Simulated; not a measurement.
Consider the ligand exchange at a B–C bond: `C#CBF` + `O[SiH2]S` → `O[SiH2]SBF` + `C#C`.

Calculated with an electronic-structure code (gas phase, PBE0-D4/def2-TZVP geometries, no zero-point term in ΔE). CCSD(T)/CBS is the MP2 limit (def2-TZVPP, def2-QZVPP) plus CCSD(T) − MP2 in def2-TZVPP, frozen cores. This one scheme is used for every species. Each species was taken in one conformer, which may not be the lowest.

| species | HF/def2-QZVPP energy (Eh) |
| --- | --- |
| `C#CBF` | -201.11305 |
| `O[SiH2]S` | -763.82038 |
| `O[SiH2]SBF` | -888.08352 |
| `C#C` | -76.85571 |

**Question.** Work out ΔE.

**Answer.** ΔE = (-888.08352) + (-76.85571) − (-201.11305) − (-763.82038) = -0.00580 Eh = -3.6 kcal/mol. CCSD(T)/CBS gives -6.6 kcal/mol.

Largest T1 diagnostic among the species: 0.015.

In def2-TZVPP, CCSD(T) changes the Hartree–Fock value by −2.6 kcal/mol (the triples alone add −0.5 kcal/mol) and MP2 changes it by −3.2 kcal/mol. The D4 term adds −1.1 kcal/mol with B3LYP and −0.6 kcal/mol with PBE0; it sums over pairs of atoms, weighted by their polarisabilities, and B3LYP, whose exchange is more repulsive, gets the larger term.

B3LYP here is the variant with VWN-RPA as its local correlation; programs differ in this.

Wall times of runs on species here (4 to 9 atoms): PBE0-D4/def2-TZVPP single point (4 runs), 0.4 to 4.7 s each on 2 to 4 threads; PBE0-D4/def2-TZVP vibrational analysis (3 runs), 6 s to 1.9 min each on 2 threads. They ran on AMD EPYC 7571 or Intel Xeon 6975P-C (where recorded). Some hosts were shared with other jobs. The program was a development build.
